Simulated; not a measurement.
Results of a calculation; reference values are marked as such.
All-electron atom: Ac III in [Hg] 6p5.75 7s1.25 (fractional occupations, a model configuration). Level of theory: scalar-relativistic Kohn-Sham, PBE, spin-polarised, spherical densities, finite nucleus; open shells are filled with parallel spins first (spin-orbit coupling, left out, can overturn this in heavy ions); Fermi nuclear charge, rms radius 5.6697 fm (a radial shooting solver on a logarithmic mesh with Libxc functionals).

Local quantities along the radius. ELF = 1/(1 + alpha^2) is the electron localisation function; alpha = (tau - tau_W)/tau_unif compares the Pauli kinetic energy density with that of the uniform gas (summed over spins); 4 pi r^2 rho is in e/bohr; s = |grad rho|/(2 (3 pi^2)^(1/3) rho^(4/3)) is the reduced gradient; r v_xc is r times the local exchange-correlation potential of spin up (hartree bohr). tau is taken from the large components.

| r (bohr) | ELF | alpha | 4 pi r^2 rho | s | r v_xc |
|---|---|---|---|---|---|
| 0.001239 | 0.999 | 0.02355 | 24.65 | 0.8400 | -0.1778 |
| 0.001453 | 0.999 | 0.02554 | 30.26 | 0.7866 | -0.1924 |
| 0.001706 | 0.999 | 0.02804 | 36.89 | 0.7424 | -0.2093 |
| 0.001986 | 0.999 | 0.03105 | 44.20 | 0.7081 | -0.2275 |
| 0.00233 | 0.999 | 0.03512 | 52.98 | 0.6796 | -0.2487 |
| 0.002735 | 0.998 | 0.04047 | 62.80 | 0.6585 | -0.2721 |
| 0.003183 | 0.998 | 0.04722 | 72.96 | 0.6451 | -0.2961 |
| 0.003736 | 0.997 | 0.05686 | 84.22 | 0.6376 | -0.3231 |
| 0.004384 | 0.995 | 0.07036 | 95.56 | 0.6371 | -0.3512 |
| 0.005104 | 0.992 | 0.08860 | 105.8 | 0.6428 | -0.3785 |
| 0.005989 | 0.987 | 0.1167 | 115.3 | 0.6554 | -0.4070 |
| 0.007029 | 0.975 | 0.1595 | 122.4 | 0.6743 | -0.4343 |
| 0.008182 | 0.953 | 0.2221 | 126.4 | 0.6966 | -0.4581 |
| 0.009602 | 0.904 | 0.3256 | 127.1 | 0.7214 | -0.4800 |
| 0.01127 | 0.807 | 0.4891 | 124.5 | 0.7396 | -0.4979 |
| 0.01312 | 0.659 | 0.7195 | 119.8 | 0.7377 | -0.5114 |
| 0.01539 | 0.484 | 1.032 | 114.7 | 0.6957 | -0.5229 |
| 0.01807 | 0.365 | 1.319 | 112.1 | 0.5984 | -0.5349 |
| 0.02103 | 0.336 | 1.406 | 114.7 | 0.4697 | -0.5571 |
| 0.02468 | 0.395 | 1.237 | 124.3 | 0.3475 | -0.6084 |
| 0.02896 | 0.526 | 0.9494 | 139.9 | 0.2859 | -0.6860 |
| 0.03372 | 0.655 | 0.7261 | 156.7 | 0.2882 | -0.7647 |
| 0.03957 | 0.733 | 0.6034 | 170.0 | 0.3341 | -0.8350 |
| 0.04643 | 0.733 | 0.6028 | 172.6 | 0.4007 | -0.8819 |
| 0.05405 | 0.650 | 0.7339 | 163.9 | 0.4585 | -0.9006 |
| 0.06343 | 0.485 | 1.031 | 148.4 | 0.4707 | -0.8986 |
| 0.07444 | 0.360 | 1.333 | 137.4 | 0.3861 | -0.8992 |
| 0.08666 | 0.379 | 1.280 | 139.5 | 0.2595 | -0.9543 |
| 0.1017 | 0.531 | 0.9404 | 153.3 | 0.2039 | -1.080 |
| 0.1193 | 0.676 | 0.6925 | 164.9 | 0.2546 | -1.194 |
| 0.1389 | 0.703 | 0.6495 | 159.3 | 0.3548 | -1.241 |
| 0.163 | 0.577 | 0.8566 | 134.4 | 0.4556 | -1.213 |
| 0.1913 | 0.354 | 1.352 | 107.4 | 0.4355 | -1.141 |
| 0.2227 | 0.312 | 1.486 | 98.57 | 0.2534 | -1.151 |
| 0.2614 | 0.502 | 0.9965 | 108.0 | 0.1513 | -1.325 |
| 0.3067 | 0.685 | 0.6777 | 116.9 | 0.2233 | -1.472 |
| 0.3571 | 0.712 | 0.6363 | 107.4 | 0.3545 | -1.506 |
| 0.419 | 0.594 | 0.8274 | 80.72 | 0.4991 | -1.421 |
| 0.4918 | 0.382 | 1.272 | 54.35 | 0.5533 | -1.276 |
| 0.5725 | 0.324 | 1.446 | 40.74 | 0.4312 | -1.206 |
| 0.6718 | 0.496 | 1.009 | 35.87 | 0.3315 | -1.282 |
| 0.7884 | 0.650 | 0.7341 | 31.80 | 0.3989 | -1.334 |
| 0.9178 | 0.618 | 0.7864 | 25.10 | 0.5268 | -1.294 |
| 1.077 | 0.463 | 1.077 | 17.41 | 0.6289 | -1.190 |
| 1.264 | 0.366 | 1.316 | 12.02 | 0.6174 | -1.106 |
| 1.471 | 0.440 | 1.128 | 9.147 | 0.5687 | -1.096 |
| 1.727 | 0.605 | 0.8081 | 7.026 | 0.6273 | -1.097 |
| 2.026 | 0.650 | 0.7342 | 4.926 | 0.8118 | -1.042 |
| 2.359 | 0.515 | 0.9714 | 3.094 | 1.050 | -0.9420 |
| 2.768 | 0.300 | 1.528 | 1.736 | 1.264 | -0.8328 |
| 3.249 | 0.233 | 1.817 | 0.9883 | 1.355 | -0.7622 |
| 3.782 | 0.343 | 1.385 | 0.6036 | 1.514 | -0.7204 |
| 4.438 | 0.611 | 0.7977 | 0.3341 | 2.055 | -0.6089 |
| 5.208 | 0.840 | 0.4368 | 0.1502 | 3.196 | -0.5119 |
| 6.063 | 0.937 | 0.2604 | 0.05356 | 5.363 | -0.4707 |
| 7.115 | 0.972 | 0.1709 | 0.01259 | 10.38 | -0.3667 |
| 8.35 | 0.983 | 0.1319 | 0.001907 | 22.84 | -0.2198 |
| 9.72 | 0.986 | 0.1193 | 0.0002005 | 55.35 | -0.1104 |

On this mesh the ELF has minima near r = 0.021, 0.074, 0.22, 0.57, 1.3, 3.2 bohr, which separate the shells, and maxima near 0.046 (0.73), 0.14 (0.70), 0.36 (0.71), 0.79 (0.65), 2.0 (0.65).

Time and hardware: the calculation behind this took 0.3 s on one thread of Arm Neoverse V2. The host was shared with other jobs, which can slow a run.
